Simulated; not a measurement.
Reactions of `C[SiH2]CBr`.

Gas-phase electronic energies from the program, PBE0-D4/def2-TZVP geometries. CBS: MP2 limit from def2 TZ/QZ plus the TZ coupled-cluster correction, frozen cores. This one scheme is used for every species, atoms too. DFT in def2-TZVPP. No spin–orbit coupling; open shells (•) take unrestricted orbitals. Spin–orbit coupling would lower the free atoms: a little for C, Si; clearly for Br. Bonds to As, Br are less sure, by a few kJ/mol each and by 10 to 20 or more in all where they break to atoms, as the def2 sets lack core-valence functions. Scalar relativity is left out up to krypton. Each species was taken in one conformer, which may not be the lowest.

```tsv
reaction	ωB97M-V (kJ/mol)	B2PLYP (kJ/mol)	CCSD/CBS(def2) (kJ/mol)	ωB97X-V (kJ/mol)	CCSD(T)/CBS(def2) (kJ/mol)
`C[SiH2]CBr` + `O[AsH2]` → `C[SiH2][AsH]O` + `CBr`	-27	-30	-27	-29	-28
`C[SiH2]CBr` + BH₃ → `B[SiH2]CBr` + CH₄	19	15	16	15	16
`C[SiH2]CBr` + `BC` → `CBC[SiH2]C` + HBr	-86	-81	-83	-83	-84
`C[SiH2]CBr` → `C[SiH](C)Br`	-169	-166	-170	-166	-168
`C[SiH2]CBr` + `OC(F)F` → `C[SiH2]OC(F)F` + `CBr`	-88	-93	-90	-89	-87
`C[SiH2]CBr` + H₂O → `O[SiH2]CBr` + CH₄	-96	-103	-96	-96	-94
`C[SiH2]CBr` + `BN(C)[SiH3]` → `B[SiH2]CBr` + `CN(C)[SiH3]`	250	248	245	239	247
`C[SiH2]CBr` + `[SiH3]N[SiH2]Br` → `C[SiH2]N[SiH3]` + `BrC[SiH2]Br`	8	7	8	8	8
`C[SiH2]CBr` → Br• + 2 C• + 7 H• + Si•	3764	3714	3726	3770	3769
`C[SiH2]CBr` + `CC=O` → `O=CCCBr` + `C[SiH3]`	41	39	39	38	39
```

Largest T1 diagnostic: 0.014, for `CC=O`.

Wall-clock times of runs on species here (2 to 16 atoms): PBE0-D4/def2-TZVPP single point (23 runs), 0.2 to 11 s each; wB97X-V/def2-TZVPP single point (23 runs), 0.5 to 16 s each; PBE0-D4/def2-TZVP relaxation (23 runs), 0.8 s to 4.2 min each; CCSD(T)/def2-TZVPP single point (23 runs), 0.3 s to 11 min each. They ran on 2 to 4 threads of various AMD EPYC, Arm Neoverse and Intel Xeon processors (where recorded). Some hosts were shared, so the times are rough. The program was a development build.
